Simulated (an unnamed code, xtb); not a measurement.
One start, two levels: Pb2Br2, start arrangement: trans-bent.

```xyz
4

Pb    -0.4512    -0.9564    -1.0067
Pb     0.4512     0.9564     1.0067
Br    -0.7400    -3.5301    -0.3610
Br     0.7400     3.5301     0.3610
```
Charge 0, spin multiplicity 1.

With GFN2-xTB as run in xtb the first stationary point (minimum) lies 6.42 kcal/mol below the start; the network of the start is kept, and the end is a trans-bent chain Br–Pb–Pb–Br; point group C2h.

Task: What does PBE0-D3(BJ)/def2-TZVP with def2 ECPs, restricted (unnamed code) give from the same start?

Result: A different structure: the first stationary point (first-order saddle, 44i cm⁻¹ (smaller imaginary values count as noise); C2h, probably held by the symmetry of the start) lies 1.66 kcal/mol below the start; after following the imaginary mode down by a further 44.1 kcal/mol, the atoms rearrange to a network that is three-dimensional, 5 bonds (2 Br with 2 neighbours, 2 Pb with 3 neighbours); point group C2v.
Distances (Å): Pb1–Pb2 2.980, Pb1–Br3 2.845, Pb1–Br4 2.846, Pb2–Br3 2.846, Pb2–Br4 2.845; angles (°): Pb2–Pb1–Br3 58.4, Pb2–Pb1–Br4 58.4, Br3–Pb1–Br4 82.2, Pb1–Pb2–Br3 58.4, Pb1–Pb2–Br4 58.4, Br3–Pb2–Br4 82.2, Pb1–Br3–Pb2 63.1, Pb1–Br4–Pb2 63.1. Spin–orbit coupling is left out, which matters for heavy atoms.
GFN2-xTB: Another run has a much lower point of the same bonds, symmetry and general shape, so this may be another electronic state. Bonds are judged by distance (1.2 times the sum of covalent radii, 1.32 for bridging hydrogen, 1.5 where pieces are held stiffly; atoms across a flat four-ring of two O, N, S or halogen bridges, and doubly bridged s-block atoms, are not joined).
